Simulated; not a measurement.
Q: The mean radii <r> (bohr) of the occupied orbitals of an atom or ion are listed with their occupations. All-electron calculation, scalar-relativistic Kohn-Sham, exchange-only LDA, spin-polarised, spherical densities, finite nucleus; Fermi nuclear charge, rms radius of each element as measured or else 0.836 A^(1/3) + 0.57 fm. Program: a radial shooting solver on a logarithmic mesh with Libxc functionals.

| orbital | occ. | <r> |
|---|---|---|
| 1s up | 1 | 0.01261 |
| 1s down | 1 | 0.01261 |
| 2s up | 1 | 0.05288 |
| 2s down | 1 | 0.05288 |
| 2p up | 3 | 0.05001 |
| 2p down | 3 | 0.05001 |
| 3s up | 1 | 0.1366 |
| 3s down | 1 | 0.1366 |
| 3p up | 3 | 0.1420 |
| 3p down | 3 | 0.1420 |
| 3d up | 5 | 0.1295 |
| 3d down | 5 | 0.1295 |
| 4s up | 1 | 0.2941 |
| 4s down | 1 | 0.2941 |
| 4p up | 3 | 0.3191 |
| 4p down | 3 | 0.3190 |
| 4d up | 5 | 0.3300 |
| 4d down | 5 | 0.3300 |
| 4f up | 7 | 0.3216 |
| 4f down | 7 | 0.3215 |
| 5s up | 1 | 0.6015 |
| 5s down | 1 | 0.6004 |
| 5p up | 3 | 0.6802 |
| 5p down | 3 | 0.6788 |
| 5d up | 5 | 0.7904 |
| 5d down | 5 | 0.7887 |
| 6s up | 1 | 1.326 |
| 6s down | 1 | 1.335 |
| 6p up | 3 | 1.680 |
| 6p down | 3 | 1.696 |
| 5f up | 7 | 1.234 |
| 7s up | 1 | 3.616 |
| 5f down | 2 | 1.266 |

Name the element and its charge. Open shells, if any, are filled with parallel spins first.

A: Z = 97, berkelium, charge +1: Bk+ in [Rn] 5f9 7s1. The 1s radius gives Z: for a bare nucleus <r> = (2 gamma + 1)/(2Z) with gamma = sqrt(1 - (Z/c)^2), 0.01244 bohr for Z = 97, and screening makes it slightly larger (0.01261 here). The occupations add up to 96, and the charge is Z minus that.

Cost: the run behind this needed 0.32 s on one thread of Arm Neoverse V2. The host was shared with other jobs.
